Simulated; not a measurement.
Results of a calculation; reference values are marked as such.
Coulomb parameter of the 4f shell of the europium ion Eu3+ in the model configuration [Xe] 4f5 6s1, as a second difference U = [E(n + 0.5) + E(n - 0.5) - 2 E(n)] / (0.5)^2 with all orbitals relaxed. "Bare": the charge of the atom changes with n. "Screened": the 6s shell takes up the change at fixed total charge, which measures U(4f,4f) + U(6s,6s) - 2 U(4f,6s). Code: a radial shooting solver on a logarithmic mesh with Libxc functionals. Model: scalar-relativistic Kohn-Sham, PBE, spin-unpolarised, spherical densities, point nucleus. Estimate both.

Answer. U(bare) = 19.916 eV, U(screened by 6s) = 8.560 eV, against the Slater integral F0(4f,4f) = 30.423 eV with frozen orbitals.

Time and hardware: 5 timed runs behind this took 0.18 to 0.2 s of wall time each (median 0.19 s), on one thread (processor not recorded).
